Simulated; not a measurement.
Trend from Ti3+ to Rf3+: ionisation energy by Delta-SCF between NIST ground configurations, and size. Method: Dirac Kohn-Sham, PBE, spin-unpolarised, spherical densities, point nucleus; open shells are shared between the two j in proportion to 2j + 1; computed with a radial shooting solver on a logarithmic mesh with Libxc functionals.

| species | configuration | configuration of the ion | IE (eV) | NIST (eV) | kind | r at 0.001 e/bohr^3 (bohr) |
|---|---|---|---|---|---|---|
| Ti3+ | [Ar] 3d1 | [Ar] | 43.284 | 43.267 | exp. | 2.78 |
| Zr3+ | [Kr] 4d1 | [Kr] | 34.213 | 34.418 | exp. | 3.25 |
| Hf3+ | [Xe] 4f14 5d1 | [Xe] 4f14 | 32.828 | 33.37 | semi-emp. | 3.29 |
| Rf3+ | [Rn] 5f14 7s1 | [Rn] 5f14 | 32.035 | 31.87 | theory | 3.81 |

Reference values: NIST Atomic Spectra Database (exp. = measured, semi-emp. = semi-empirical, theory = theoretical value adopted there). Spin polarisation and multiplet splitting are left out, so open shells lie too high by an amount that depends on their filling. Sharing an open shell by 2j + 1 raises it above the true ground level by a part of the spin-orbit splitting, which enters the differences from NIST.

Beside tabulated values, note that spin-unpolarised runs miss the spin-polarisation part of the exchange energy of open shells.

Run times: 8 timed runs behind this took 0.05 to 0.19 s of wall time each (median 0.11 s), on one thread (processor not recorded).
